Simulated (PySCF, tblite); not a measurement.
Isomers of C3H7FN2Si2. Computed values, GFN2-xTB/tblite, gas phase, harmonic and unscaled. The method is semi-empirical: single wavenumbers can be off by several per cent or more. Modes of hydrogen on silicon can be 10 to 20 % off. One conformer each.

Electronic energies: PBE0/pcSseg-1 single points on the GFN2-xTB geometries (PySCF, gas phase).

```csv
SMILES,"electronic energy, lowest = 0 (kJ/mol)"
Fc1cc([SiH3])n([SiH3])n1,182.6
N#C/C=C\N([SiH3])[SiH2]F,0.0
Fc1cnn([SiH3])c1[SiH3],201.6
```

Problem. How do GFN2-xTB zero-point energies change the relative energies?

Solution. 
```json
{"SMILES": "N#C/C=C\\N([SiH3])[SiH2]F", "ZPE (kJ/mol)": "238.8", "of it from modes above 1550 cm⁻¹": "130.1", "electronic (kJ/mol)": "0.0", "with ZPE, lowest = 0 (kJ/mol)": "0.0", "lowest mode (cm⁻¹)": "17", "rings": "0"}
{"SMILES": "Fc1cc([SiH3])n([SiH3])n1", "ZPE (kJ/mol)": "233.5", "of it from modes above 1550 cm⁻¹": "100.9", "electronic (kJ/mol)": "182.6", "with ZPE, lowest = 0 (kJ/mol)": "177.3", "lowest mode (cm⁻¹)": "28", "rings": "1"}
{"SMILES": "Fc1cnn([SiH3])c1[SiH3]", "ZPE (kJ/mol)": "233.4", "of it from modes above 1550 cm⁻¹": "110.2", "electronic (kJ/mol)": "201.6", "with ZPE, lowest = 0 (kJ/mol)": "196.2", "lowest mode (cm⁻¹)": "23", "rings": "1"}
```

The zero-point energies span 5.4 kJ/mol, from `Fc1cnn([SiH3])c1[SiH3]` to `N#C/C=C\N([SiH3])[SiH2]F`. The order is unchanged.

Problem. And how do the electronic energies of GFN2-xTB itself compare?

Solution. `N#C/C=C\N([SiH3])[SiH2]F` 0.0; `Fc1cc([SiH3])n([SiH3])n1` 116.4; `Fc1cnn([SiH3])c1[SiH3]` 122.0 kJ/mol, lowest = 0. Against the energies above, taken from the same isomer `N#C/C=C\N([SiH3])[SiH2]F`, the largest difference is 79.6 kJ/mol.

Wall times with 15 atoms in the input: PBE0/pcSseg-1 NMR shielding in PySCF (3 runs), 27 to 53 s each. They ran on one thread of various Arm Neoverse and Intel Xeon processors. The hosts were shared, so the times are rough.
